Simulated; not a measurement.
CH7BFN, closed shell: at the start structure of a reaction step.

The input file, in.yaml:

```yaml
crystal:
  periodic: [false, false, false]
  atoms:
    - {symbol: B, position_ang: [-0.488411, -0.173063, -1.255369]}
    - {symbol: F, position_ang: [-0.839456, -1.503320, -1.003675]}
    - {symbol: H, position_ang: [0.604423, -0.040485, -1.777908]}
    - {symbol: H, position_ang: [-1.377770, 0.481315, -1.770092]}
    - {symbol: H, position_ang: [-1.210082, 0.400508, 0.713522]}
    - {symbol: N, position_ang: [-0.313249, 0.481719, 0.241207]}
    - {symbol: C, position_ang: [0.741324, -0.154063, 1.045620]}
    - {symbol: H, position_ang: [-0.129309, 1.473807, 0.125134]}
    - {symbol: H, position_ang: [0.523109, -1.218124, 1.108099]}
    - {symbol: H, position_ang: [1.689771, -0.024818, 0.526882]}
    - {symbol: H, position_ang: [0.799650, 0.276425, 2.046480]}
basis:
  gaussian: {orbitals: def2-SVP}
hamiltonian: {xc: pbe0, dispersion: d4}
```

Launched with

```bash
dft run in.yaml --threads 4 --pin off --events-out ev --progress --plain --max-ram 9574MiB
```

The run's output:

```
Functional definition: PBE0
  name "PBE0"
  cite "Adamo & Barone, J. Chem. Phys. 110, 6158 (1999) doi:10.1063/1.478522"
  cite "Perdew, Burke & Ernzerhof, Phys. Rev. Lett. 77, 3865 (1996) doi:10.1103/PhysRevLett.77.3865"
  parent pbe
  parameter a = 0.25
  parameter kappa = 0.804
  parameter beta = 0.06672455060314922
  exchange = (1 - a)*pbe_x(kappa = kappa, mu = beta*pi^2/3) + a*exact_x
  correlation = pbe_c(beta = beta)
1038 factors; their error is unknown
mean field evaluation 1: about -6020.6356 eV, gradient 4.4e1 eV
mean field evaluation 2: about -6020.0581 eV, gradient 4.9e1 eV
mean field evaluation 4: about -6024.7886 eV, gradient 1.5e0 eV
mean field evaluation 8: about -6024.7936 eV, gradient 2.6e-2 eV
mean field evaluation 16: about -6024.7844 eV, gradient 3.3e-5 eV
mean field -6024.78443152 eV, -221.4067441127 hartree, gradient 3.3e-5 eV, S^2 0.000000; 0 other end points of the search recorded, 0 dependent functions left out
reference -6024.78445781 eV, -221.4067450791 hartree; 17, 17 occupied and 74, 74 virtual orbitals, 1038 factors
Total energy: -6024.91163798 eV, -221.4114188639 hartree
```

The run took about 0.65 s on 4 CPU threads of an Arm Neoverse V1 (shared host).
